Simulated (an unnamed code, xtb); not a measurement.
## CH3ClFSi−: 4 structures ranked

4 gas-phase structures of CH3ClFSi−, found in a search over its isomers (lower ones may exist). Each was relaxed with GFN2-xTB; where two conformers were screened, the lower at r2SCAN-D4/def2-SVPD is listed:

A. `[CH2-][Si@H](F)Cl`, a singlet
B. `F[CH-][SiH2]Cl`, a singlet
C. `F[SiH2][CH-]Cl`, a singlet
D. `C[Si-](F)Cl`, a singlet

Make a reasoned guess at their ranking by r2SCAN-D4/def2-SVPD single-point energy.

Calculated order at r2SCAN-D4/def2-SVPD: D (0.0), A (78.0), C (239.2), B (342.6) kJ/mol.

Energies above the lowest of each column, in kJ/mol; the last columns are at PBE0-D3(BJ)/def2-SVPD geometries and were run for some of them only (a dash: not run or not comparable):

```json
{"structure": "D", "GFN2-xTB": "5.9", "HF/STO-3G": "0.0", "r2SCAN-D4/def2-SVPD": "0.0", "PBE0-D3(BJ)/def2-SVPD": "0.0", "CCSD(T)/def2-SVPD + ΔMP2/def2-TZVPPD": "0.0"}
{"structure": "A", "GFN2-xTB": "0.0", "HF/STO-3G": "266.2", "r2SCAN-D4/def2-SVPD": "78.0", "PBE0-D3(BJ)/def2-SVPD": "64.9", "CCSD(T)/def2-SVPD + ΔMP2/def2-TZVPPD": "48.2"}
{"structure": "C", "GFN2-xTB": "114.1", "HF/STO-3G": "388.0", "r2SCAN-D4/def2-SVPD": "239.2", "PBE0-D3(BJ)/def2-SVPD": "237.4", "CCSD(T)/def2-SVPD + ΔMP2/def2-TZVPPD": "220.0"}
{"structure": "B", "GFN2-xTB": "147.4", "HF/STO-3G": "364.0", "r2SCAN-D4/def2-SVPD": "342.6", "PBE0-D3(BJ)/def2-SVPD": "–", "CCSD(T)/def2-SVPD + ΔMP2/def2-TZVPPD": "–"}
```

CCSD(T)/def2-SVPD + ΔMP2/def2-TZVPPD puts D lowest of those it was run on; GFN2-xTB picks A. Flexible structures stand in one conformer each, not always the lowest. Frequencies (PBE0-D3(BJ)/def2-SVPD) were run for A, C, D alone. The ΔMP2 step shifts differences by up to 19.9 kJ/mol, which makes them less sure. ΔMP2 is the change of the MP2 energy from the smaller to the larger basis.

Over these structures GFN2-xTB departs from r2SCAN-D4/def2-SVPD by 62.1 kJ/mol on average once a common shift is removed. The r2SCAN-D4/def2-SVPD energy: about 1.5 s on a shared host (unnamed code, xtb 6.7.1).
